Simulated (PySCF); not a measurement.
Method: PySCF 2.14.0 with PBE0-D4/def2-TZVP.

```python
import json, numpy as np
from pyscf import gto, dft
from fastk import lowrank_exchange
atoms = """
C     -1.183233     0.939157     0.275527
N     -0.272187    -0.159770     0.066080
C     -0.652765    -1.031571    -1.016328
Si     1.257150    -0.212599     0.823268
O      2.423033     0.807708     0.249578
H     -1.237018     1.606447    -0.596086
H     -0.870397     1.537306     1.134027
H     -2.198124     0.571447     0.474531
H     -1.650873    -1.454950    -0.844351
H     -0.681438    -0.508091    -1.983135
H      0.050039    -1.862712    -1.102421
H      1.101142     0.233350     2.225945
H      1.717179    -1.620257     0.683161
H      2.773281     0.634840    -0.625213
"""
def scf(charge, spin, dm0=None):
    mol = gto.M(atom=atoms, basis='def2-tzvp', ecp={}, charge=charge, spin=spin, verbose=4, max_memory=5040)
    mf = dft.KS(mol, xc='pbe0').density_fit(auxbasis="def2-universal-jkfit")
    mf.disp = 'd4'
    mf.grids.level = 3
    mf.conv_tol = 1e-8
    mf.max_cycle = 60
    mf.kernel(dm0)
    if not mf.converged:
        mf = mf.newton().run(mf.mo_coeff, mf.mo_occ).undo_soscf()
    return mf
mf = scf(0, 0)
lowrank_exchange(mf)  # same exchange matrices as the stock routine, built faster for response steps
e, occ = np.ravel(mf.mo_energy), np.ravel(mf.mo_occ)
ev = 27.211386245988
occupied, empty = np.sort(e[occ > 0]) * ev, np.sort(e[occ == 0]) * ev
print("highest occupied levels (eV):", np.round(occupied[-6:], 3))
print("lowest empty levels (eV):", np.round(empty[:6], 3))
res = dict(converged=bool(mf.converged), energy=mf.e_tot, dispersion=float(mf.get_dispersion()) if mf.do_disp() else 0.0, nlc=bool(mf.do_nlc()), nao=mf.mol.nao, cycles=mf.cycles,
           occupied=occupied[-8:].tolist(), empty=empty[:8].tolist(), dipole=mf.dip_moment().tolist(), s2=float(mf.spin_square()[0]),
           mulliken=mf.mulliken_pop(verbose=3)[1].tolist(), meta_lowdin=mf.mulliken_meta(verbose=3)[1].tolist())
mf.grids = dft.gen_grid.Grids(mf.mol).set(level=1).build()  # coarser grid for the response steps
for singlet, n in ((True, 6), (False, 3)):
    td = mf.TDA(); td.singlet = singlet; td.nstates = n; td.conv_tol = 1e-4; td.kernel(); td.analyze(verbose=3)
    res["singlets" if singlet else "triplets"] = dict(e=(td.e * ev).tolist(), converged=np.ravel(td.converged).tolist(), f=td.oscillator_strength().tolist() if singlet else None)
json.dump(res, open("result.json", "w"))
```

Output (fastk is a local helper that only speeds up exchange builds; the second block of atomic charges is the meta-Löwdin one):

```
nuclear repulsion = 252.474119263877
number of shells = 93
number of NR pGTOs = 319
number of NR cGTOs = 215
basis = def2-tzvp
ecp = {}

******** <class 'pyscf.df.df_jk.DFRKS'> ********
method = DFRKS
initial guess = minao
damping factor = 0
level_shift factor = 0
DIIS = <class 'pyscf.scf.diis.CDIIS'>
diis_start_cycle = 1
diis_space = 8
diis_damp = 0
SCF conv_tol = 1e-08
SCF conv_tol_grad = None
SCF max_cycles = 60
direct_scf = False
XC library pyscf.dft.libxc version 7.1.2
    S. Lehtola, C. Steigemann, M. J. T. Oliveira, and M. A. L. Marques,  SoftwareX 7, 1–5 (2018)
XC functionals = pbe0
    C. Adamo and V. Barone,  J. Chem. Phys. 110, 6158 (1999)
    M. Ernzerhof and G. E. Scuseria,  J. Chem. Phys. 110, 5029 (1999)
radial grids:
    Treutler-Ahlrichs [JCP 102, 346 (1995); DOI:10.1063/1.469408] (M4) radial grids

becke partition: Becke, JCP 88, 2547 (1988); DOI:10.1063/1.454033
grids dens level: 3
symmetrized grids: False
small_rho_cutoff = 0
Initial guess from minao.
tot grids = 163672
******** <class 'pyscf.df.df.DF'> ********
auxbasis = def2-universal-jkfit
Calc dispersion correction with DFTD4.
Parameters: xc=pbe0, atm=True
init E= -501.172465090734
  HOMO = -0.275161595225505  LUMO = -0.0271437941840134  gap/eV = 6.74891
cycle= 1 E= -500.782569127688  delta_E= 0.39  |g|= 0.764  |ddm|= 2.55
  HOMO = -0.161057871177437  LUMO = 0.0416613085263477  gap/eV = 5.51627
cycle= 2 E= -500.622979898685  delta_E= 0.16  |g|=  1.2  |ddm|= 1.45
  HOMO = -0.233328979557385  LUMO = 0.0203037959325484  gap/eV = 6.90170
cycle= 3 E= -500.888639939067  delta_E= -0.266  |g|= 0.0869  |ddm|= 1.04
  HOMO = -0.247531381581766  LUMO = 0.0215812632535507  gap/eV = 7.32293
cycle= 4 E= -500.889672128366  delta_E= -0.00103  |g|= 0.0519  |ddm|= 0.0897
  HOMO = -0.239362955590494  LUMO = 0.0226317641836441  gap/eV = 7.12924
cycle= 5 E= -500.890245514284  delta_E= -0.000573  |g|= 0.0128  |ddm|= 0.0414
  HOMO = -0.240694896547851  LUMO = 0.0225299467007591  gap/eV = 7.16271
cycle= 6 E= -500.890277175144  delta_E= -3.17e-05  |g|= 0.00329  |ddm|= 0.00851
  HOMO = -0.240614496316979  LUMO = 0.022480032624894  gap/eV = 7.15917
cycle= 7 E= -500.890279227478  delta_E= -2.05e-06  |g|= 0.000574  |ddm|= 0.00186
  HOMO = -0.240593131388451  LUMO = 0.0224749988398113  gap/eV = 7.15845
cycle= 8 E= -500.890279303984  delta_E= -7.65e-08  |g|= 0.000162  |ddm|= 0.00058
  HOMO = -0.24057923817638  LUMO = 0.0224818425676426  gap/eV = 7.15826
cycle= 9 E= -500.890279310253  delta_E= -6.27e-09  |g|= 2.93e-05  |ddm|= 0.000163
  HOMO = -0.240582618479593  LUMO = 0.0224806575774429  gap/eV = 7.15832
Extra cycle  E= -500.890279310232  delta_E= 2.14e-11  |g|= 3.29e-05  |ddm|= 4.38e-05
converged SCF energy = -500.890279310232
highest occupied levels (eV): [-10.575 -10.454 -10.258  -9.257  -8.744  -6.547]
lowest empty levels (eV): [0.612 1.276 1.916 2.104 2.382 2.796]
Calc dispersion correction with DFTD4.
Parameters: xc=pbe0, atm=True
Dipole moment(X, Y, Z, Debye): -0.84449, -0.47954, -1.73575
 ** Mulliken atomic charges  **
charge of    0C =     -0.30024
charge of    1N =     -0.17313
charge of    2C =     -0.30312
charge of    3Si =      0.36256
charge of    4O =     -0.52305
charge of    5H =      0.11471
charge of    6H =      0.13528
charge of    7H =      0.11903
charge of    8H =      0.12051
charge of    9H =      0.11280
charge of   10H =      0.13023
charge of   11H =     -0.04562
charge of   12H =     -0.06507
charge of   13H =      0.31511
 ** Mulliken atomic charges  **
charge of    0C =     -0.23659
charge of    1N =     -0.42845
charge of    2C =     -0.23601
charge of    3Si =      0.93380
charge of    4O =     -0.76816
charge of    5H =      0.10057
charge of    6H =      0.12098
charge of    7H =      0.10638
charge of    8H =      0.10654
charge of    9H =      0.09719
charge of   10H =      0.11896
charge of   11H =     -0.12367
charge of   12H =     -0.13982
charge of   13H =      0.34829
tot grids = 49320

******** <class 'pyscf.tdscf.rks.TDA'> for <class 'pyscf.df.df_jk.DFRKS'> ********
nstates = 6 singlet
deg_eia_thresh = 1.000e-03
wfnsym = None
conv_tol = 0.0001
eigh lindep = 1e-12
eigh level_shift = 0
eigh max_cycle = 100

Excitation energies (eV)
[6.02123616 6.66290673 7.19924766 7.30291118 7.65232875 7.87227076]

** Singlet excitation energies and oscillator strengths **
Excited State   1:      6.02124 eV    205.91 nm  f=0.0379
Excited State   2:      6.66291 eV    186.08 nm  f=0.0820
Excited State   3:      7.19925 eV    172.22 nm  f=0.0302
Excited State   4:      7.30291 eV    169.77 nm  f=0.0099
Excited State   5:      7.65233 eV    162.02 nm  f=0.0314
Excited State   6:      7.87227 eV    157.49 nm  f=0.0141

******** <class 'pyscf.tdscf.rks.TDA'> for <class 'pyscf.df.df_jk.DFRKS'> ********
nstates = 3 triplet
deg_eia_thresh = 1.000e-03
wfnsym = None
conv_tol = 0.0001
eigh lindep = 1e-12
eigh level_shift = 0
eigh max_cycle = 100

Excitation energies (eV)
[5.61627784 6.30619676 6.87091308]

** Triplet excitation energies and oscillator strengths **
Excited State   1:      5.61628 eV    220.76 nm  f=0.0000
Excited State   2:      6.30620 eV    196.61 nm  f=0.0000
Excited State   3:      6.87091 eV    180.45 nm  f=0.0000
```

Cost: roughly 2.5 core-minutes.
